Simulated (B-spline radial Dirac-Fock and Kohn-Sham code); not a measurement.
Total and shell-resolved photoionisation of Bh³⁺

System: the Bh³⁺ ion in the configuration 1s2 2s2 2p6 3s2 3p6 3d10 4s2 4p6 4d10 4f14 5s2 5p6 5d10 5f14 6s2 6p6 6d4 (predicted ground configuration).

Input file task.json (cfg lists n, l and occupation; rrms is the nuclear radius in fm):

```json
{"items": [{
  "Z": 107,
  "q": 3,
  "cfg": [[1, 0, 2], [2, 0, 2], [2, 1, 6], [3, 0, 2], [3, 1, 6], [3, 2, 10], [4, 0, 2], [4, 1, 6], [4, 2, 10], [4, 3, 14], [5, 0, 2], [5, 1, 6], [5, 2, 10], [5, 3, 14], [6, 0, 2], [6, 1, 6], [6, 2, 4]],
  "A": 270,
  "rrms": 5.9733,
  "do": ["binding", "quiet", "photo", "scan"],
  "hv": [129.0, 300, 318.0, 600, 752.0, 1253.6, 2800.0, 4000, 4300.0, 5414.7, 6000, 7720.0, 12000, 17479.3, 21900.0, 22300.0]
}]}
```

Command: `python xray_run.py task.json out`

Method: Dirac-Hartree-Slater photoionisation with all multipoles and Dirac-Fock thresholds. Computed with a radial finite-basis atomic code.

Computed thresholds (eV): K 168873.1, L1 33814.8, L2 32769.6, L3 24487.0, M1 9044.8, M2 8560.8, M3 6565.3, M4 5830.3, M5 5473.4, N1 2574.3, N2 2344.3, N3 1782.3, N4 1426.6, N5 1331.4, N6 862.4, N7 835.7, O1 668.4, O2 568.0, O3 416.2, O4 268.7, O5 246.3, O6 74.33, O7 70.33, P1 138.3, P2 103.0, P3 73.80, P4 36.04, P5 34.27.

| photon energy (eV) | total (b) | K (%) | L (%) | M (%) | N (%) | O (%) | P (%) |
| --- | --- | --- | --- | --- | --- | --- | --- |
| 129 | 2.686e+07 | – | – | – | – | 95.8 | 4.2 |
| 300 | 823800 | – | – | – | – | 78.0 | 22.0 |
| 318 | 724600 | – | – | – | – | 77.4 | 22.6 |
| 600 | 1.108e+06 | – | – | – | – | 94.1 | 5.9 |
| 752 | 973800 | – | – | – | – | 94.9 | 5.1 |
| 1253.6 | 2.642e+06 | – | – | – | 80.5 | 18.6 | 1.0 |
| 2800 | 669400 | – | – | – | 82.2 | 16.6 | 1.1 |
| 4000 | 296000 | – | – | – | 81.2 | 17.5 | 1.3 |
| 4300 | 249800 | – | – | – | 80.9 | 17.7 | 1.4 |
| 5414.7 | 145100 | – | – | – | 80.1 | 18.3 | 1.6 |
| 6000 | 341700 | – | – | 66.7 | 26.5 | 6.2 | 0.6 |
| 7720 | 209700 | – | – | 70.6 | 23.3 | 5.5 | 0.6 |
| 12000 | 76080 | – | – | 72.9 | 21.2 | 5.3 | 0.6 |
| 17479.3 | 29560 | – | – | 72.8 | 21.0 | 5.4 | 0.7 |
| 21900 | 16630 | – | – | 72.8 | 20.9 | 5.5 | 0.8 |
| 22300 | 15880 | – | – | 72.8 | 20.9 | 5.5 | 0.8 |
